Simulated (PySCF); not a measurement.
# Assigning NMR signals

Bonds (- single, = double, # triple, : aromatic): F1-C2 1.344 Å, C2:C3 1.383 Å, C3:C4 1.384 Å, C4:C5 1.385 Å, C5:C6 1.384 Å, C6:C7 1.387 Å, C7-Cl8 1.726 Å, C7:C2 1.390 Å. C3 carries H9; C4 carries H10; C5 carries H11; C6 carries H12.

All values are calculated (PySCF 2.14.0 with density-fitted response routines): NMR shieldings at PBE0/pcSseg-1/GIAO, geometry from GFN2-xTB. Relativity neglected, gas phase, single conformer.

Shifts are taken against calculated references (same method and geometry level): TMS for 13C (σ = 186.93 ppm), 1H (σ = 31.72 ppm).

Question: Assign these signals to the numbered atoms. 13C{1H} NMR (computed): δ 168.8 (C), 137.5 (CH), 133.4 (CH), 133.2 (C), 129.6 (CH), 122.8 (CH).

Answer: 
```tsv
δ (ppm)	atoms	environment	reason
168.8	C2	aromatic carbon bearing fluorine	σ withdrawal by the attached heteroatom moves it downfield of the ring CH carbons
137.5	C6	aromatic CH	the aromatic region
133.4	C4	aromatic CH	–
133.2	C7	aromatic carbon bearing chlorine	–
129.6	C5	aromatic CH	the aromatic region
122.8	C3	aromatic CH	–
```

C4 and C7 lie closer than the usual error of such a calculation, so a measured spectrum could show them in the other order.

Question: Assign these signals to the numbered atoms. 1H NMR (600 MHz, computed): δ 7.70 (m, 1H), 7.48 (m, 1H), 7.44 (m, 1H), 7.36 (m, 1H).

Answer: 
```tsv
δ (ppm)	atoms	environment	reason
7.70	H12	hydrogen on an aromatic CH	ring-current deshielding
7.48	H10	hydrogen on an aromatic CH	–
7.44	H9	hydrogen on an aromatic CH	–
7.36	H11	hydrogen on an aromatic CH	–
```

H10 and H9; H9 and H11 lie closer than the usual error of such a calculation, so a measured spectrum could show them in the other order.

Carbons that carry Cl, above all several Cl atoms, come out too deshielded, partly because spin–orbit coupling is missing. Splittings by 19F in the carbon and heteronuclear signals aren't shown, as no couplings were computed. Shifts are as computed. Against solution values, carbons near 30 ppm lie about +3 ppm off and those near 130 ppm about +5 ppm. Of 246 compounds with measured shifts, 49 miss one by over three times the rms of a fit or turn the order of signals round; such compounds aren't used in these exercises. Multiplicities follow the n + 1 count of equivalent neighbours, as no J values were calculated; m marks all less simple cases, F and P coupling included.

Cost: the PBE0/pcSseg-1 NMR shielding run behind this (12 atoms in its input) took 21 s (wall time) on one thread of Intel Xeon at 2.3 GHz, with a peak memory of 0.98 GiB. The host was shared, so the time is rough.
